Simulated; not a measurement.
One start relaxed at several levels (unnamed code in def2-TZVP; the program runs unrestricted): CrC, multiplicity 7.

```xyz
2

Cr     0.0046     0.0139    -1.0604
C     -0.0046    -0.0139     1.0604
```
Charge 0, spin multiplicity 7.

Bonds are judged by distance (1.2 times the sum of covalent radii, 1.32 for bridging hydrogen, 1.5 where pieces are held stiffly; atoms across a flat four-ring of two O, N, S or halogen bridges, and doubly bridged s-block atoms, are not joined).

The multiplicity alone is fixed; the levels may sit in different spatial states.

```json
[
 {"level": "PBE", "first stationary point": "minimum", "lowering from it (kcal/mol)": "0.0", "final structure": "same bonds", "point group": "C∞v", "C–Cr bonds (Å)": "1.929", "lowest mode (cm⁻¹)": "428", "rough cost (core-s, shared machine)": "90"},
 {"level": "r2SCAN", "first stationary point": "minimum", "lowering from it (kcal/mol)": "0.0", "final structure": "same bonds", "point group": "C∞v", "C–Cr bonds (Å)": "1.927", "lowest mode (cm⁻¹)": "555", "rough cost (core-s, shared machine)": "200"},
 {"level": "B3LYP (VWN5)", "first stationary point": "minimum", "lowering from it (kcal/mol)": "0.0", "final structure": "same bonds", "point group": "C∞v", "C–Cr bonds (Å)": "2.003", "lowest mode (cm⁻¹)": "450", "rough cost (core-s, shared machine)": "80"},
 {"level": "PBE0", "first stationary point": "minimum", "lowering from it (kcal/mol)": "0.0", "final structure": "same bonds", "point group": "C∞v", "C–Cr bonds (Å)": "1.973", "lowest mode (cm⁻¹)": "428", "rough cost (core-s, shared machine)": "90"}
]
```

PBE: At this level the state lies 38.8 kcal/mol above the end found at multiplicity 3, a state with doubts of its own.
PBE: <S²> is 12.27 against 12.00 for a pure state.
r2SCAN: At this level the state lies 22.4 kcal/mol above the end found at multiplicity 3, a state with doubts of its own.
r2SCAN: <S²> is 12.60 against 12.00 for a pure state, so the energy is that of a mixture of spin states.
B3LYP (VWN5): At this level the state lies 26.8 kcal/mol above the end found at multiplicity 3, a state with doubts of its own.
B3LYP (VWN5): <S²> is 12.52 against 12.00 for a pure state, so the energy is that of a mixture of spin states.
PBE0: At this level the state lies 22.0 kcal/mol above the end found at multiplicity 3, a state with doubts of its own.
PBE0: <S²> is 12.67 against 12.00 for a pure state, so the energy is that of a mixture of spin states.
